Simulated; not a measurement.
The same redistribution along the group B, Al, Ga.

Program: an electronic-structure code. Geometries: PBE0-D4/def2-TZVP. ΔE: electronic, gas phase. CCSD(T)/CBS adds triple-zeta CCSD(T) − MP2 to the extrapolated MP2 energy (def2 sets, frozen cores). This one scheme is used for every species. DFT in def2-TZVPP. def2 core potentials past Kr. For Ga, Sn outer-core shells are correlated without core-valence functions, which leaves a few kJ/mol of doubt a bond. Scalar relativity is left out up to krypton. One conformer a species, not always the lowest.

| reaction | PBE-D4 (kJ/mol) | HF/CBS(def2) (kJ/mol) | CCSD/CBS(def2) (kJ/mol) | ωB97X-V (kJ/mol) | CCSD(T)/CBS(def2) (kJ/mol) |
| --- | --- | --- | --- | --- | --- |
| `BF` + `C[NH][SnH2][CH]=O` → `O=CBF` + `C[NH][SnH3]` | -8 | -24 | -14 | -16 | -11 |
| `[F][AlH2]` + `C[NH][SnH2][CH]=O` → `O=[CH][AlH][F]` + `C[NH][SnH3]` | -1 | -10 | -4 | -5 | -2 |
| `[F][GaH2]` + `C[NH][SnH2][CH]=O` → `O=[CH][GaH][F]` + `C[NH][SnH3]` | 1 | -4 | 1 | 0 | 3 |

Largest T1 diagnostic: 0.016, for `O=[CH][GaH][F]`.

Wall-clock times of runs on species here: PBE0-D4/def2-TZVP vibrational analysis (7 runs), 2.1 s to 2.1 min each. They ran on 2 to 4 threads of various Arm Neoverse and Intel Xeon processors (where recorded). Some shared hosts; development build.
